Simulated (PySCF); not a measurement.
Point-charge models of `CC[BH2-][NH3+]` against its computed dipole.

Coordinates (PBE0-D3(BJ)/def2-SVP, Å) and charges (e) from the PBE0/pcSseg-1 density (PySCF):

```csv
atom,x,y,z,Mulliken,IAO,Hirshfeld,ESP-fitted
C1,-1.634,0.200,-0.129,-0.3117,-0.3976,-0.1237,-0.1096
C2,-0.695,-0.657,0.718,-0.4448,-0.3763,-0.1541,+0.0017
B3,0.727,0.019,1.072,+0.0268,-0.2015,-0.0325,+0.2348
N4,1.517,0.289,-0.344,-0.3485,-0.4110,-0.0796,-0.4325
H5,-1.808,1.181,0.343,+0.1163,+0.1307,+0.0310,+0.0184
H6,-2.620,-0.266,-0.293,+0.1106,+0.1302,+0.0303,+0.0166
H7,-1.229,0.402,-1.139,+0.0653,+0.0946,+0.0171,-0.0061
H8,-0.560,-1.645,0.232,+0.0839,+0.1024,+0.0109,-0.0491
H9,-1.189,-0.888,1.678,+0.1202,+0.1380,+0.0309,-0.0129
H10,1.487,-0.706,1.709,-0.0440,-0.0364,-0.1110,-0.2405
H11,0.629,1.139,1.573,-0.0488,-0.0417,-0.1109,-0.2254
H12,1.689,-0.586,-0.842,+0.2201,+0.2874,+0.1646,+0.2676
H13,0.967,0.891,-0.958,+0.2221,+0.2865,+0.1587,+0.2553
H14,2.416,0.742,-0.181,+0.2325,+0.2948,+0.1680,+0.2819
```

Problem. Compute μ = Σ q r for each scheme (1 e·Å = 4.803 D) and compare with the dipole of the full density.

Solution. The full density gives (2.62, 0.74, -4.29) D, 5.08 D in size; dipole vectors point from the negative to the positive end.

```
    scheme    μx    μy     μz  size (D)  share of the full size (%)  angle to the full dipole (°)
  Mulliken  2.84  1.13  -2.73      4.10                          81                            16
       IAO  2.98  0.94  -4.02      5.09                         100                             6
 Hirshfeld  2.73  0.79  -3.61      4.59                          90                             6
ESP-fitted  2.62  0.75  -4.30      5.10                         100                             0
```

Problem. Which set comes closest?

Solution. Length of the difference vector: ESP-fitted 0.02 D, IAO 0.50 D, Hirshfeld 0.70 D, Mulliken 1.63 D. Closest: ESP-fitted. The schemes that divide the density aren't constrained to reproduce the dipole.

Problem. What is left for the Hirshfeld atoms' own dipoles?

Solution. The Hirshfeld atoms' densities add up to the full density, so μ = Σ q r + Σ (atomic dipoles). The atomic dipoles sum to (2.62, 0.74, -4.29) − (2.73, 0.79, -3.61) = (-0.11, -0.05, -0.68) D, 0.70 D in size.

Problem. With the origin at the mean of the coordinates, (-0.022, 0.008, 0.246) Å, which are the largest single terms, by size, of the Mulliken dipole along the direction of the full one?

Solution. N4 -2.23, H14 +1.92, H12 +1.81, C2 +1.80, H13 +1.76 D; all 14 atoms together +3.93 D. The single terms depend on the origin, their sum doesn't.

Problem. Give the size of the full dipole in other units.

Solution. 5.08 D = 1.999 au = 1.058 e·Å = 16.95 × 10⁻³⁰ C·m.

Geometry: PBE0-D3(BJ)/def2-SVP, one conformer, isolated molecule.

Shape of the structure used: `[CH3:1][CH2:2][BH2-:3][NH3+:4]`: C1–C2–B3–N4 -62°.

The PBE0/pcSseg-1 NMR shielding run behind this (14 atoms in its input) needed 8 s of wall time on one thread (processor not recorded).
